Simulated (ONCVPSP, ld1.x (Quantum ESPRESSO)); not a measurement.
**Hardness and transferability of assorted potentials**

Generated with ld1.x 7.5 (TM, RRKJ, ultrasoft, PAW), atompaw 4.2 or ONCVPSP 4.0.1. The cutoff is in Ry: for ld1.x and atompaw files where the sum of valence levels is converged to 10 mRy in a Bessel basis, for ONCV files where the hardest occupied wave has 1 mHa per electron of residual kinetic energy. The error is the largest all-electron minus pseudo excitation energy over each file’s own test configurations (ionisations up to +4, promotions, holes and added fractions of an electron), all of which were solved. The labels leave out finer settings (local radius, basis sizes, second energies), which also bear on the numbers. Spin-polarised tests are not counted. The rows are a selection from randomly drawn settings: files with unsolved tests, undetermined cutoffs or missed reference levels are left out.

A true bound ghost makes a file unfit for plane-wave use even where its test errors are small: the radial tests pick states by their node count and pass the ghost by.

```tsv
element	potential	cutoff (Ry)	largest error (meV)	bound ghosts
Sc	ONCV, PBE, fully relativistic, rc 1.80/1.80/1.55/1.75 (spdf), local smoothed, core correction yes, reference 3s2 3p6 3d1 4s1, qcut 5.5/8.7/10.8/6, projectors 2/2/2/1	77	+28	none
V	ONCV, PBE, scalar-relativistic, rc 2.25/2.35/2.30 (spd), local smoothed, core correction yes, reference 3d3 4s1, qcut 3.3/4.2/7, projectors 1/2/2	37	-159	p
Zn	ONCV, LDA (Perdew-Wang 92), scalar-relativistic, rc 1.25/0.60/1.00/1.00 (spdf), local smoothed, core correction yes, reference 3s2 3p6 3d10 4s2, qcut 10.4/11.7/13.4/12.1, projectors 2/2/2/1	304	-13	none
Ge	RRKJ, PBE, scalar-relativistic, rc 1.20/2.20 (sp), local s, core correction no, reference 4s1 4p3	50	+127	p
Re	ONCV, PBEsol, scalar-relativistic, rc 1.60/1.80/2.30 (spd), local smoothed, core correction yes, reference 5s2 5p6 5d5 6s2, qcut 7.4/9/8.1, projectors 2/1/1	42	+69	none
Ra	ONCV, PBE, scalar-relativistic, rc 2.75/3.20/2.60 (spd), local d, core correction yes, reference 6s2 6p6 7s2, qcut 4.2/5.2/3.9, projectors 2/2/0	14	-117	none
U	ONCV, LDA (Perdew-Wang 92), scalar-relativistic, rc 2.35/3.35/3.25/1.15 (spdf), local smoothed, core correction yes, reference 5f3 6s2 6p6 6d1 7s1.75 7p0.25, qcut 5.9/3.4/4.3/9.3, projectors 2/2/3/2	189	-12	none
```

**Question.** Fill in the row for Fr: ONCV, LDA (Perdew-Wang 92), scalar-relativistic, rc 3.25/3.25/3.10 (spd), local smoothed, core correction yes, reference 6s2 6p6 7s1, qcut 3.8/5.4/2.8, projectors 2/2/2.

**Answer.** cutoff 13 Ry, largest error -49 meV, bound ghosts: none.

**Question.** Fill in the row for O: PAW, PBE, scalar-relativistic, rc 0.90/1.50 (sp), local smoothed, core correction yes, reference 2s2 2p2.

**Answer.** cutoff 35 Ry, largest error -11 meV, bound ghosts: none.

Time and hardware: 9 timed runs behind this took 1.1 to 6.2 s of wall time each (median 4.8 s), on one thread (processor not recorded).
